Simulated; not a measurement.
Og, 118 electrons, occupied as [Rn] 5f14 6d10 7s2 7p6 (a chosen configuration; the ground configuration is not known).

Calculated with a radial shooting solver on a logarithmic mesh with Libxc functionals: scalar-relativistic Kohn-Sham, PBE, spin-polarised, spherical densities, finite nucleus; Fermi nuclear charge, rms radius 6.14 fm (estimated from 0.836 A^(1/3) + 0.57 fm).

Energy parts (hartree):
| part | energy |
|---|---|
| total | -54157.1532 |
| kinetic | 75574.4539 |
| electron-nucleus | -147804.6111 |
| Hartree | 18829.2594 |
| exchange-correlation | -756.2554 |

Orbitals (lengths in bohr, moments of r in powers of bohr; <r^-3> diverges for s and p1/2):
orbital  occ.  eigenvalue (hartree)       <r>  <r^-3>   <1/r>
1s          2             -8183.804  0.008801       -   217.3
2s          2             -1713.506   0.03707       -   51.20
2p          6             -1232.497   0.03876  151000   33.78
3s          2             -465.7255   0.09761       -   17.90
3p          6             -338.3948    0.1092   40700   13.26
3d         10             -269.7669    0.1015    3268   11.78
4s          2             -137.1903    0.2081       -   7.769
4p          6             -96.10248    0.2385   12100   6.068
4d         10             -70.06738    0.2469   922.7   5.389
4f         14             -47.01771    0.2330   216.4   5.008
5s          2             -37.95822    0.4069       -   3.700
5p          6             -24.09003    0.4780    3602   2.938
5d         10             -14.39893    0.5352   247.7   2.519
6s          2              -8.14826    0.8025       -   1.741
5f         14              -5.69295    0.6110   45.67   2.113
6p          6              -4.11511     1.000   835.8   1.332
6d         10              -1.32646     1.299   41.28  0.9999
7s          2              -1.02043     1.791       -  0.7268
7p          6              -0.26144     2.696   93.26  0.4688

The highest occupied level is 7p at -7.114 eV. The density falls to 0.001 e/bohr^3 at r = 4.78 bohr.

The run behind this took 0.5 s of wall time on one thread of Arm Neoverse N1. The host was shared with other jobs, which can slow a run.
